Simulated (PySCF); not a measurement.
**Core levels of `[NH3+][InH2-][CH3]`, CH$_{8}$InN**

Atom-mapped SMILES (the numbers label the heavy atoms): `[CH3:1][InH2-:2][NH3+:3]`. Each H is labelled by its parent atom.

Calculated values (PySCF integrals, density fitting): core levels, PBE0/pcJ-1 (dyall-v2z on In), gas phase, finite nuclei, structure from PBE0-D3(BJ)/def2-SVP.

Spinor energies are not binding energies: they lack relaxation and carry the functional's self-interaction error, while the splittings of deep shells compare well with spectra.

Task: List the spinor energies −ε of In2 between 25 eV and 9 keV with their spin–orbit splittings (spin–orbit X2C-1e with SNSO screening).

Result: 
```json
{"shell": "2s", "−ε (eV)": "4183.7", "splitting (eV)": ""}
{"shell": "2p1/2", "−ε (eV)": "3898.3", "splitting (eV)": "210.49"}
{"shell": "2p3/2", "−ε (eV)": "3687.9", "splitting (eV)": ""}
{"shell": "3s", "−ε (eV)": "803.0", "splitting (eV)": ""}
{"shell": "3p1/2", "−ε (eV)": "687.6", "splitting (eV)": "38.46"}
{"shell": "3p3/2", "−ε (eV)": "649.2", "splitting (eV)": ""}
{"shell": "3d3/2", "−ε (eV)": "445.7", "splitting (eV)": "7.75"}
{"shell": "3d5/2", "−ε (eV)": "438.0", "splitting (eV)": ""}
{"shell": "4s", "−ε (eV)": "124.80", "splitting (eV)": ""}
{"shell": "4p1/2", "−ε (eV)": "86.60", "splitting (eV)": "6.75"}
{"shell": "4p3/2", "−ε (eV)": "79.85", "splitting (eV)": ""}
```

Task: What binding energies does ΔSCF with one localised hole give?

Result: 
| atom | line | binding energy (eV) | −ε less binding energy (eV) | partner line (eV) |
| --- | --- | --- | --- | --- |
| In2 | 3d5/2 | 447.99 | -10.03 | 3d3/2 455.74 |

−ε falls short of the binding energy where the functional's self-interaction lifts the orbital by more than relaxation lowers the ion. The partner line adds the orbital splitting. Absolute values are off by a few eV, shifts between compounds are better.

Time and hardware: the PySCF run behind this (11 atoms in its input) took 78 s of wall time on one thread of Arm Neoverse V2, with a peak memory of 1.2 GiB. The host was shared with other jobs, which can slow a run.
